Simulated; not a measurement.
Consider the homolysis of the C–Si bond: `F[SiH2][CH2][GeH3]` → `[CH2][GeH3]`• + `F[SiH2]`•.

Gas-phase electronic energies from the program, PBE0-D4/def2-TZVP geometries. CCSD(T)/CBS is the MP2 limit (def2-TZVPP, def2-QZVPP) plus CCSD(T) − MP2 in def2-TZVPP, frozen cores. This one scheme is used for every species. Functionals use def2-TZVPP. No spin–orbit coupling; open shells (•) take unrestricted orbitals. For Ge outer-core shells are correlated without core-valence functions, which leaves a few kJ/mol of doubt a bond. Scalar relativity is left out up to krypton. Each species was taken in one conformer, which may not be the lowest.

```
             level  ΔE (kJ/mol)
           ωB97M-V        415.0
            revPBE        360.4
              BLYP        360.4
           LC-ωPBE        388.5
     HF/def2-TZVPP        291.2
   CCSD/def2-TZVPP        393.9
CCSD(T)/def2-TZVPP        403.2
SCS-MP2/def2-QZVPP        420.0
```

(1) What does CCSD(T)/CBS give? (Estimate.)

(2) What do rigid-rotor, harmonic-oscillator terms from PBE0-D4/def2-TZVP frequencies (298.15 K, 1 bar) make of the CCSD(T)/CBS value? (Best estimate.)

Largest T1 diagnostic among the species: 0.014.

Results:

(1) The calculation gave: +414.9 kJ/mol. The listed levels differ from it by 0.1, -54.5, -54.5, -26.4, -123.7, -21.0, -11.7, 5.1 kJ/mol.

(2) The calculation gave: ΔZPE = -19.7 kJ/mol, ΔH = +399.5 kJ/mol, ΔS = 185 J/(mol·K), ΔG = +344.4 kJ/mol. Open shells count their whole term as degenerate. Modes under 50 cm⁻¹ make the entropy rough.

At CCSD(T), def2-SVP lies −22.9 kJ/mol from the extrapolated value and def2-TZVPP −11.8 kJ/mol: correlation converges slowly with the basis, and small sets miss more of it in the bonded molecule than in its fragments. From PBE to PBE0 (25 % exact exchange), in def2-TZVPP and without D4, ΔE moves by +3.8 kJ/mol. In def2-TZVPP, CCSD(T) changes the Hartree–Fock value by +112.0 kJ/mol (the triples alone add +9.3 kJ/mol) and MP2 changes it by +128.0 kJ/mol; breaking electron pairs costs correlation energy, which Hartree–Fock lacks.

CCSD(T)/CBS has its own doubt, a few kJ/mol and more with outer-core shells, so smaller differences from it don't rank the levels.

Wall times of runs on species here (4 to 11 atoms): LC-wPBE/def2-TZVPP single point, 2.3 s on 2 threads; CCSD(T)/def2-SVP single point (3 runs), 1.2 to 5.5 s each on 2 to 4 threads; wB97M-V/def2-TZVPP single point (3 runs), 8.5 to 12 s each on 2 to 4 threads; CCSD(T)/def2-QZVPP single point, 12 s on one NVIDIA H100 GPU, with 2 threads; MP2/def2-QZVPP single point (2 runs), 14 to 21 s each on 2 to 4 threads; CCSD(T)/def2-TZVPP single point (3 runs), 14 s to 1.8 min each on 2 to 4 threads. The processor wasn't recorded. Some GPUs were shared, so the times are rough. The program was a development build.
